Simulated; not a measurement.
PBE against FCI for silicon monosulfide. Each level is taken at its own relaxed geometries (where no basis is named, 6-31G; correlated levels with the program's default frozen cores; DFT functionals carry a dispersion term only where D3 is named).

The structure compared is the lowest at FCI among those that both levels reach and that pass the checks made (modes over 15 cm⁻¹, clear bonding, no singlet with degenerate open orbitals and, where defined, T1 under 0.022 for singlets or 0.03 for open shells and <S²> within 0.1 of the pure value). Its geometry at PBE:

```xyz
2

Si     1.0240    -0.0072     0.0044
S     -1.0240     0.0072    -0.0044
```
Charge 0, spin multiplicity 1.

| quantity | HF | PBE | MP2 | FCI |
|---|---|---|---|---|
| triplet above singlet (kcal/mol) | 31.6 | 61.5 | 62.6 | ___ |
| mean S–Si bond of the singlet (Å) | 2.004 | 2.048 | 2.062 | ___ |
| highest mode of the singlet (cm⁻¹) | 722 | 644 | 633 | ___ |

Question: Estimate the withheld FCI values from the levels shown.

Answer: 
- triplet above singlet (kcal/mol), FCI: 54.2
- mean S–Si bond of the singlet (Å), FCI: 2.070
- highest mode of the singlet (cm⁻¹), FCI: 614

PBE − FCI: triplet above singlet (kcal/mol) +7.3; mean S–Si bond of the singlet (Å) -0.021; highest mode of the singlet (cm⁻¹) +30.

Energy differences are electronic, without zero-point terms. Open shells are unrestricted. Singlets are restricted at MP2, FCI. Singlets are unrestricted at HF, PBE. FCI started from a stationary point reached with frozen-core CCSD(T)/6-31G. Multiplicity 5 is left out (a loose contact at FCI). The multiplicity alone is fixed; the levels may sit in different spatial states. 

Full CI is exact within this basis and frozen core, and small bases are far from the limit. Differences are taken before rounding.
Like structures have the same bonds, angles within 12° and torsions within 30°; open shells and d-metal species must also agree within 0.045 Å and 12 % in the top mode, and such a diatomic may not be both longer by over 0.015 Å and stiffer by over 3 % at one level, to screen out the grossest mismatches of electronic state.
FCI: Full CI is exact only within this basis and frozen core, and gives the lowest state of the symmetry of its starting determinant.
Bonds are judged by distance (1.2 times the sum of covalent radii, 1.32 for bridging hydrogen, 1.5 where pieces are held stiffly; atoms across a flat four-ring of two O, N, S or halogen bridges, and doubly bridged s-block atoms, are not joined).
